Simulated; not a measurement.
Program: an electronic-structure code.

input.yaml

```yaml
crystal:
  periodic: [false, false, false]
  atoms:
    - { symbol: Al, position_ang: [-2.003798, 1.828755, 0.000516] }
    - { symbol: Si, position_ang: [-0.830487, -0.16337, -0.010119] }
    - { symbol: C, position_ang: [0.64452, -0.432474, 1.170484] }
    - { symbol: Si, position_ang: [1.710342, -0.854557, -0.329753] }
    - { symbol: "N", position_ang: [0.339132, -0.421443, -1.306479] }
    - { symbol: H, position_ang: [-2.27402, 2.553521, 1.290606] }
    - { symbol: H, position_ang: [-2.520095, 2.430634, -1.277897] }
    - { symbol: H, position_ang: [-1.741835, -1.301855, 0.11943] }
    - { symbol: H, position_ang: [0.514472, -1.247281, 1.890634] }
    - { symbol: H, position_ang: [0.968272, 0.456392, 1.723271] }
    - { symbol: H, position_ang: [2.140378, -2.242444, -0.404471] }
    - { symbol: H, position_ang: [2.90096, -0.047016, -0.53947] }
    - { symbol: H, position_ang: [0.17236, -0.593462, -2.312052] }
basis:
  gaussian: { orbitals: STO-3G }
hamiltonian:
  xc: b3lyp
  dispersion: d4
md:
  timestep: 0.5
  n_steps: 25
  ensemble: nvt_langevin
  temperature: 30000.0
  initial_velocities: maxwell_boltzmann
  seed: 922017
  friction: 0.005
scf:
  lower_state_search: "off"
```

Command:

```bash
$ dft run input.yaml --threads 1 --pin off --max-ram 2048MiB --backend cpu --events-out ev --progress --plain --runs-dir out
```

Problem. What happens when this is run, and what is wrong with the input?

Solution. The starting temperature is far beyond what bonds survive. The program accepted the input, but its numbers aren't properties of this system. The run went to its last step.

```
md step     0: t =     0.00 fs  T = 27692.3 K  F+E_penalty+E_count = -24716.52069147 eV  E_kin = 46.533600 eV  (13 SCF iters)
[... lines left out ...]
Total energy: -24694.49524003 eV, -907.5059615410 hartree
Atom 0 at    -1.373812     1.667187    -0.103271 Å, force    -7.940775     3.303134    -0.459521 eV/Å
Atom 1 at    -1.431235    -0.412521    -0.119605 Å, force     0.356753    -0.871311     3.561742 eV/Å
Atom 2 at     0.285009    -0.621045     0.839523 Å, force     1.429116    -6.194087     1.944485 eV/Å
Atom 3 at     1.942207    -0.234807    -0.137240 Å, force    -3.062758    -1.155536    -1.544700 eV/Å
Atom 4 at    -0.062891    -0.663711    -1.111433 Å, force     1.009277     1.338431    -6.604798 eV/Å
Atom 5 at    -3.002873     2.122818     0.870446 Å, force     3.723870     0.032036    -0.195309 eV/Å
Atom 6 at    -2.583056     1.559745    -1.283558 Å, force     2.768430     1.129596    -0.210674 eV/Å
Atom 7 at    -1.636658    -1.430175     0.864745 Å, force    -1.858371    -1.121226    -0.105682 eV/Å
Atom 8 at    -0.032711    -2.089915     0.399588 Å, force     2.643192     4.209965     3.974590 eV/Å
Atom 9 at     0.387677    -0.413616     1.966704 Å, force    -0.621727    -0.876196    -0.895283 eV/Å
Atom 10 at     2.355257    -1.568898    -0.771465 Å, force    -0.267233     0.749385     0.658183 eV/Å
Atom 11 at     4.541957    -0.428726     2.280051 Å, force    -0.288703     0.088555    -0.275229 eV/Å
Atom 12 at    -0.517416    -1.175621    -1.985415 Å, force     2.108929    -0.632747     0.152195 eV/Å
Dipole moment:    -0.129238     0.238733    -0.331533 e Å
```

Time and hardware: the B3LYP-D4/STO-3G dynamics run behind this (13 atoms in its input) took 76 s of wall time on one thread of Intel Xeon Platinum 8259CL (Skylake/Cascade Lake), with a peak memory of 0.12 GiB. The host was shared, so the time is rough. The program was a development build.
